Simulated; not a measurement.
Hs, 108 electrons, occupied as [Rn] 5f14 6d6 7s2 (the NIST ground configuration).

Calculated with a radial shooting solver on a logarithmic mesh with Libxc functionals: Dirac Kohn-Sham, PBEsol, spin-unpolarised, spherical densities, finite nucleus; open shells fill j = l - 1/2 first; Fermi nuclear charge, rms radius 5.97 fm (estimated from 0.836 A^(1/3) + 0.57 fm).

Energy parts (hartree):
| part | energy |
|---|---|
| total | -42851.6173 |
| kinetic | 58821.4240 |
| electron-nucleus | -116517.6770 |
| Hartree | 15487.6171 |
| exchange-correlation | -642.9813 |

Orbitals (lengths in bohr, moments of r in powers of bohr; <r^-3> diverges for s and p1/2; r(90%) holds 90 % of the orbital's charge):
\begin{tabular}{lrrrrrrr}
orbital & occ. & eigenvalue (hartree) & r(90%) & <r> & <r^-3> & <r^4> & small-component weight \\ \hline
1s1/2 & 2 & -6373.044 & 0.0199 & 0.01052 & - & 7.880e-08 & 1.87e-01 \\
2s1/2 & 2 & -1271.939 & 0.0695 & 0.04320 & - & 9.700e-06 & 4.58e-02 \\
2p1/2 & 2 & -1237.182 & 0.0590 & 0.03387 & - & 5.160e-06 & 4.64e-02 \\
2p3/2 & 4 & -912.7840 & 0.0759 & 0.04655 & 64330 & 0.00001386 & 3.59e-02 \\
3s1/2 & 2 & -336.9718 & 0.169 & 0.1139 & - & 0.0003473 & 1.61e-02 \\
3p1/2 & 2 & -320.1496 & 0.161 & 0.1056 & - & 0.0002826 & 1.61e-02 \\
3p3/2 & 4 & -242.3877 & 0.193 & 0.1282 & 17170 & 0.0005763 & 1.30e-02 \\
3d3/2 & 4 & -215.9465 & 0.171 & 0.1095 & 3104 & 0.0003496 & 1.29e-02 \\
3d5/2 & 6 & -202.0477 & 0.179 & 0.1158 & 2132 & 0.0004209 & 1.22e-02 \\
4s1/2 & 2 & -93.95239 & 0.351 & 0.2447 & - & 0.006587 & 6.19e-03 \\
4p1/2 & 2 & -85.83131 & 0.349 & 0.2405 & - & 0.006399 & 6.11e-03 \\
4p3/2 & 4 & -64.00877 & 0.407 & 0.2823 & 4941 & 0.01187 & 4.91e-03 \\
4d3/2 & 4 & -51.30157 & 0.405 & 0.2742 & 867.5 & 0.01141 & 4.68e-03 \\
4d5/2 & 6 & -47.64190 & 0.421 & 0.2856 & 575.5 & 0.01330 & 4.43e-03 \\
4f5/2 & 6 & -30.92119 & 0.405 & 0.2655 & 154.5 & 0.01129 & 4.08e-03 \\
4f7/2 & 8 & -29.86154 & 0.412 & 0.2709 & 140.9 & 0.01213 & 3.97e-03 \\
5s1/2 & 2 & -23.24290 & 0.687 & 0.4881 & - & 0.09901 & 2.28e-03 \\
5p1/2 & 2 & -19.69645 & 0.707 & 0.4979 & - & 0.1098 & 2.18e-03 \\
5p3/2 & 4 & -13.63683 & 0.826 & 0.5824 & 1363 & 0.2051 & 1.70e-03 \\
5d3/2 & 4 & -8.46046 & 0.899 & 0.6225 & 212.4 & 0.2854 & 1.46e-03 \\
5d5/2 & 6 & -7.58610 & 0.938 & 0.6491 & 137.7 & 0.3380 & 1.36e-03 \\
6s1/2 & 2 & -3.79061 & 1.45 & 1.029 & - & 1.980 & 6.23e-04 \\
6p1/2 & 2 & -2.59898 & 1.59 & 1.114 & - & 2.827 & 5.30e-04 \\
5f5/2 & 6 & -1.62011 & 1.21 & 0.7941 & 25.05 & 0.9787 & 9.11e-04 \\
6p3/2 & 4 & -1.48189 & 1.97 & 1.368 & 231.3 & 6.623 & 3.53e-04 \\
5f7/2 & 8 & -1.45515 & 1.25 & 0.8150 & 22.30 & 1.101 & 8.71e-04 \\
7s1/2 & 2 & -0.27817 & 4.12 & 2.798 & - & 125.7 & 7.86e-05 \\
6d3/2 & 4 & -0.22320 & 3.11 & 2.001 & 18.00 & 43.35 & 1.64e-04 \\
6d5/2 & 2 & -0.15410 & 3.48 & 2.205 & 10.27 & 69.17 & 1.35e-04 \\
\end{tabular}

The highest occupied level is 6d5/2 at -4.193 eV. The density falls to 0.001 e/bohr^3 at r = 4.62 bohr. Summed over all electrons, <r^2> = 82.97 bohr^2, which gives a Langevin (diamagnetic) susceptibility term of -65.7 x 10^-6 cm^3/mol. The electron density at the nucleus is 2.456e+07 e/bohr^3. For comparison, the ionisation energy in NIST's Atomic Spectra Database is 7.6 eV (semi-empirical). In exact Kohn-Sham theory the highest level is minus the ionisation energy, but local and semilocal functionals leave it too shallow, through self-interaction and a potential that decays too fast; potentials with the right tail come closer.

Beside tabulated values, note that spin-unpolarised runs miss the spin-polarisation part of the exchange energy of open shells.

The calculation behind this needed 4.9 s of wall time on one thread (processor not recorded).
